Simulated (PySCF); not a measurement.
Choosing a molecule for a target property.

All species are isolated and taken at one optimised geometry (atoms past krypton carry core potentials, spin–orbit coupling is left out); the electronic structure was computed with PySCF and density fitting.

Dipoles, sizes and rotational constants follow the conformer. The torsions of the flexible species, by atom-mapped SMILES:
- `[N:1]#[C:2][CH2:3][C:4]([F:5])([F:6])[F:7]`: C2–C3–C4–F5 60°
- `[CH2:1]=[CH:2][N:3]=[CH2:4]`: C1–C2–N3–C4 180°

Question: Wanted: static isotropic polarisability above 60 au (wB97X-D/def2-SVPD) and smallest rotational constant below 4 GHz (PBE0-D3(BJ)/def2-SVP), at PBE0-D3(BJ)/def2-SVP geometries. Which candidate meets both?
A. `[NH2][Li]`
B. `[H][Si]([H])([H])I`
C. `N#CCC(F)(F)F`
D. `C=CN=C`

Answer: B. Computed values:
| species | static isotropic polarisability | smallest rotational constant |
| --- | --- | --- |
| [NH2][Li] | 26.3 au | 28.575 GHz |
| N#CCC(F)(F)F | 42.3 au | 1.752 GHz |
| C=CN=C | 50.5 au | 4.438 GHz |
| [H][Si]([H])([H])I | 64.7 au | 3.185 GHz |

Question: Wanted: dipole moment above 1.4 D (wB97X-D/def2-SVPD) and HOMO energy below -11.7 eV (wB97X-D/def2-SVPD), at PBE0-D3(BJ)/def2-SVP geometries. Which candidate meets both?
A. `[Li][NH2]`
B. `C(=C)N=C`
C. `N#CCC(F)(F)F`
D. `[SiH3]I`
E. `[Cl][Al]([Cl])[Cl]`

Answer: C. Computed values:
```csv
species,dipole moment,HOMO energy
[Cl][Al]([Cl])[Cl],0.00 D,-11.36 eV
[SiH3]I,1.25 D,-9.49 eV
C(=C)N=C,1.55 D,-9.13 eV
N#CCC(F)(F)F,3.33 D,-12.07 eV
[Li][NH2],4.77 D,-6.59 eV
```

Question: Wanted: lowest triplet excitation (Tamm–Dancoff) between 4.5 eV and 6.5 eV (TDA wB97X-D/def2-SVPD) and HOMO–LUMO gap above 11 eV (wB97X-D/def2-SVPD), at PBE0-D3(BJ)/def2-SVP geometries. Which candidate meets both?
A. `[Cl][Al]([Cl])[Cl]`
B. `[H][Si]([H])([H])I`
C. `N#CCC(F)(F)F`
D. `[Li][NH2]`
E. `[F][Ti+]1234([F])([F])<-[cH]5[cH]->1[cH]->2[cH-]->3[cH]->45`
F. `C=CN=C`

Answer: C. Computed values:
```csv
species,lowest triplet excitation (Tamm–Dancoff),HOMO–LUMO gap
[Li][NH2],2.91 eV,6.70 eV
C=CN=C,3.40 eV,9.62 eV
[F][Ti+]1234([F])([F])<-[cH]5[cH]->1[cH]->2[cH-]->3[cH]->45,3.96 eV,9.44 eV
[H][Si]([H])([H])I,5.13 eV,10.18 eV
N#CCC(F)(F)F,6.33 eV,13.67 eV
[Cl][Al]([Cl])[Cl],6.61 eV,11.40 eV
```

Wall time of the runs: PBE0-D3(BJ)/def2-SVP geometry optimisation (4 runs, 4 to 9 atoms), 1.6 to 37 s each; TDDFT wB97X-D/def2-SVPD (6 runs, 4 to 14 atoms), 1.7 s to 1.8 min each. They ran on one thread of Arm Neoverse V1 or Intel Xeon Platinum 8375C (where recorded). Each time covers all that its run computed. Some hosts were shared with other jobs.
